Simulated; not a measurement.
Consider the substitution at a C–Si bond: `CC[SiH2]CS` + `BN` → `BNCS` + `CC[SiH3]`.

Program: an electronic-structure code. Geometries: PBE0-D4/def2-TZVP. ΔE: electronic, gas phase. CCSD(T)/CBS adds triple-zeta CCSD(T) − MP2 to the extrapolated MP2 energy (def2 sets, frozen cores). This one scheme is used for every species. DFT in def2-TZVPP. B3LYP here is the variant with VWN-RPA as its local correlation; programs differ in this. One conformer a species, not always the lowest.

`CC[SiH2]CS`:

Cartesian coordinates in Å:
```
C 1.158 -0.582 -1.298
C 1.279 -0.107 0.147
Si -0.261 -0.416 1.172
C -1.787 0.336 0.367
S -1.633 2.122 0.094
H 0.359 -0.059 -1.830
H 0.935 -1.651 -1.350
H 2.083 -0.414 -1.856
H 1.520 0.961 0.185
H 2.111 -0.614 0.647
H -0.479 -1.889 1.294
H -0.109 0.159 2.536
H -2.061 -0.171 -0.562
H -2.635 0.227 1.049
H -0.480 2.098 -0.593
```

`BN`:

Cartesian coordinates in Å:
```
B -0.431 0.269 0.456
N 0.443 -0.277 -0.469
H -1.237 1.075 0.088
H -0.357 -0.077 1.599
H 1.144 -0.958 -0.230
H 0.437 -0.032 -1.445
```

`BNCS`:

```xyz
10

B     0.087   -0.218    1.709
N    -0.207   -0.453    0.374
C    -0.222    0.526   -0.674
S     1.087    0.340   -1.927
H     0.340    0.901    2.052
H     0.070   -1.137    2.473
H    -0.401   -1.392    0.060
H    -0.057    1.508   -0.231
H    -1.182    0.546   -1.193
H     0.485   -0.623   -2.642
```

`CC[SiH3]`:

Z-matrix (Å, degrees):
```
C
C 1 1.526
H 1 1.093 2 111.4
H 1 1.093 2 111.6 3 120.1
H 1 1.093 2 111.4 3 -119.8
Si 2 1.876 1 113.4 3 59.9
H 2 1.095 1 110.5 3 -178.6
H 2 1.095 1 110.5 3 -61.7
H 6 1.489 2 110.4 1 -59.6
H 6 1.489 2 110.4 1 59.7
H 6 1.489 2 111.1 1 -180.0
```

```json
{"level": "r2SCAN-D4", "ΔE (kJ/mol)": "62.5", "difference from CCSD(T)/CBS": "-1.7"}
{"level": "PBE0-D4", "ΔE (kJ/mol)": "61.6", "difference from CCSD(T)/CBS": "-2.6"}
{"level": "B3LYP-D4", "ΔE (kJ/mol)": "59.4", "difference from CCSD(T)/CBS": "-4.8"}
{"level": "ωB97X-V", "ΔE (kJ/mol)": "59.8", "difference from CCSD(T)/CBS": "-4.4"}
{"level": "B2PLYP", "ΔE (kJ/mol)": "57.2", "difference from CCSD(T)/CBS": "-7.0"}
{"level": "PBE", "ΔE (kJ/mol)": "54.2", "difference from CCSD(T)/CBS": "-10.0"}
{"level": "PBE0", "ΔE (kJ/mol)": "57.1", "difference from CCSD(T)/CBS": "-7.1"}
{"level": "B3LYP", "ΔE (kJ/mol)": "51.9", "difference from CCSD(T)/CBS": "-12.3"}
{"level": "HF/def2-TZVPP", "ΔE (kJ/mol)": "50.9", "difference from CCSD(T)/CBS": "-13.3"}
{"level": "SCS-MP2/def2-TZVPP", "ΔE (kJ/mol)": "60.4", "difference from CCSD(T)/CBS": "-3.8"}
{"level": "CCSD/def2-TZVPP", "ΔE (kJ/mol)": "60.2", "difference from CCSD(T)/CBS": "-4.0"}
{"level": "CCSD(T)/def2-TZVPP", "ΔE (kJ/mol)": "61.0", "difference from CCSD(T)/CBS": "-3.2"}
{"level": "MP2/def2-QZVPP", "ΔE (kJ/mol)": "67.7", "difference from CCSD(T)/CBS": "3.5"}
{"level": "SCS-MP2/def2-QZVPP", "ΔE (kJ/mol)": "62.2", "difference from CCSD(T)/CBS": "-2.0"}
{"level": "MP2/CBS(def2)", "ΔE (kJ/mol)": "69.1", "difference from CCSD(T)/CBS": "4.9"}
{"level": "CCSD/CBS(def2)", "ΔE (kJ/mol)": "63.4", "difference from CCSD(T)/CBS": "-0.8"}
{"level": "CCSD(T)/CBS", "ΔE (kJ/mol)": "64.2", "difference from CCSD(T)/CBS": "0"}
```

Largest T1 diagnostic among the species: 0.013.

In def2-TZVPP, CCSD(T) changes the Hartree–Fock value by +10.2 kJ/mol (the triples alone add +0.8 kJ/mol) and MP2 changes it by +15.1 kJ/mol. The D4 term adds +7.5 kJ/mol with B3LYP and +4.5 kJ/mol with PBE0; it sums over pairs of atoms, weighted by their polarisabilities, and B3LYP, whose exchange is more repulsive, gets the larger term.

CCSD(T)/CBS has its own doubt, a few kJ/mol and more with outer-core shells, so smaller differences from it don't rank the levels.

Wall times of runs on species here (6 to 15 atoms): PBE0-D4/def2-TZVPP single point (4 runs), 0.65 to 4.1 s each on 2 threads, plus one NVIDIA H100 GPU for one of the runs; r2SCAN-D4/def2-TZVPP single point (4 runs), 1.1 to 5.5 s each on 2 threads, plus one NVIDIA H100 GPU for one of the runs; wB97X-V/def2-TZVPP single point (4 runs), 1.8 to 10 s each on 2 threads, plus one NVIDIA H100 GPU for one of the runs; CCSD(T)/def2-QZVPP single point, 18 s on 2 threads; MP2/def2-QZVPP single point (3 runs), 4.2 to 27 s each on 2 threads, plus one NVIDIA H100 GPU for one of the runs; PBE0-D4/def2-TZVP vibrational analysis (3 runs), 9 s to 2.9 min each on 2 threads. They ran on AMD EPYC 7R13 or Intel Xeon Platinum 8375C (where recorded). Some hosts and some GPUs were shared with other jobs. The program was a development build.
